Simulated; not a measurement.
Results of a calculation; reference values are marked as such.
Np+, 92 electrons, occupied as [Rn] 5f5 7p1 (not the ground configuration). Code: a radial shooting solver on a logarithmic mesh with Libxc functionals. Model: scalar-relativistic Kohn-Sham, r2SCAN, spin-polarised, spherical densities, finite nucleus; open shells are filled with parallel spins first (spin-orbit coupling, left out, can overturn this in heavy ions); meta-GGA in the generalised Kohn-Sham scheme; Fermi nuclear charge, rms radius 5.7436 fm.

Unscreened Slater integrals over Kohn-Sham orbitals (hartree). They are taken over the spin-up orbitals.

integral       value
F0(7p,7p)    0.17688
F2(7p,7p)   0.099334
F0(7p,5f)    0.22389
F2(7p,5f)   0.039151
G2(7p,5f)   0.010483
G4(7p,5f)  0.0092130
F0(7p,6p)    0.22070
F2(7p,6p)   0.048992
G0(7p,6p)  0.0080105
G2(7p,6p)   0.010987
F0(7p,6s)    0.22396
G1(7p,6s)   0.014220
F0(5f,5f)    0.63714
F2(5f,5f)    0.30813
F4(5f,5f)    0.19811
F6(5f,5f)    0.14432
F0(5f,6p)    0.54750
F2(5f,6p)    0.25218
G2(5f,6p)    0.18353
G4(5f,6p)    0.13228
F0(5f,6s)    0.62261
G3(5f,6s)    0.20594
F0(6p,6p)    0.50368
F2(6p,6p)    0.27519
F0(6p,6s)    0.55026
G1(6p,6s)    0.34294
F0(6s,6s)    0.61940

Derived for the open shells (J is the average intra-shell exchange parameter used in DFT+U). 5f: F4/F2 = 0.643, F6/F2 = 0.468, J = (286 F2 + 195 F4 + 250 F6)/6435 = 0.02531 hartree. 7p: J = F2/5 = 0.01987 hartree.

Run time: the run behind this took 0.4 s of wall time on one thread of Arm Neoverse N1. The host was shared with other jobs.
